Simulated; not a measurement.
Reactions of C3H9NSi, SMILES `C=CN(C)[SiH3]`.

Gas-phase electronic energies from the program, PBE0-D4/def2-TZVP geometries. CCSD(T)/CBS adds triple-zeta CCSD(T) − MP2 to the extrapolated MP2 energy (def2 sets, frozen cores). This one scheme is used for every species, atoms too. DFT in def2-TZVPP. No spin–orbit coupling; open shells (•) take unrestricted orbitals. Spin–orbit coupling would lower the free atoms: a little for C, Si. def2 core potentials past Kr. Bonds to Ge, In, Te are less sure, by a few kJ/mol each and by 10 to 20 or more in all where they break to atoms, as the def2 sets lack core-valence functions. Scalar relativity is left out up to krypton. Each species was taken in one conformer, which may not be the lowest.

```
                                                                    reaction  CCSD(T)/CBS(def2) (kJ/mol)
                           `C=CN(C)[SiH3]` + `BOCO` → `BOCO[SiH3]` + `C=CNC`                           ?
                                           `C=CN(C)[SiH3]` → `C=C([SiH3])NC`                          63
        `C=CN(C)[SiH3]` + `[NH2][GeH2][F]` → `C=C[NH][GeH2][F]` + `CN[SiH3]`                          22
                                         `C=CN(C)[SiH3]` → `C/C(N)=C\[SiH3]`                           3
                    `C=CN(C)[SiH3]` + `O=C[TeH]` → `O=C[Te][SiH3]` + `C=CNC`                           ?
                   `C=CN(C)[SiH3]` + `C[SiH2]N` → `C=CN[SiH2]C` + `CN[SiH3]`                          17
         `C=CN(C)[SiH3]` + `O[Si]1(Cl)CO1` → `[SiH3]O[Si]1(Cl)CO1` + `C=CNC`                         -47
                     `C=CN(C)[SiH3]` + `C=C1CC1` → `C=C1CC1[SiH3]` + `C=CNC`                          50
                                    `C=CN(C)[SiH3]` → 3 C• + 9 H• + N• + Si•                           ?
`C=CN(C)[SiH3]` + `[OH][In]([OH])[OH]` → `C[O][In]([OH])[OH]` + `C=CN[SiH3]`                          43
```

**Question.** Fill in the missing values. (Best estimate.)

**Answer.** Computed: `C=CN(C)[SiH3]` + `BOCO` → `BOCO[SiH3]` + `C=CNC`: -26.4 kJ/mol; `C=CN(C)[SiH3]` + `O=C[TeH]` → `O=C[Te][SiH3]` + `C=CNC`: -5.2 kJ/mol; `C=CN(C)[SiH3]` → 3 C• + 9 H• + N• + Si•: +5218.7 kJ/mol.

Largest T1 diagnostic: 0.017, for `[OH][In]([OH])[OH]`.

Wall-clock times of runs on species here (5 to 14 atoms): PBE0-D4/def2-TZVPP single point (20 runs), 1.2 to 5.5 s each on 2 to 4 threads, plus one NVIDIA H100 GPU for one of the runs; PBE0-D4/def2-TZVP vibrational analysis (14 runs), 34 s to 4.8 min each on 2 to 4 threads, plus one NVIDIA H100 GPU for one of the runs. They ran on various AMD EPYC, Arm Neoverse and Intel Xeon processors (where recorded). Some hosts and some GPUs were shared, so the times are rough. The program was a development build.
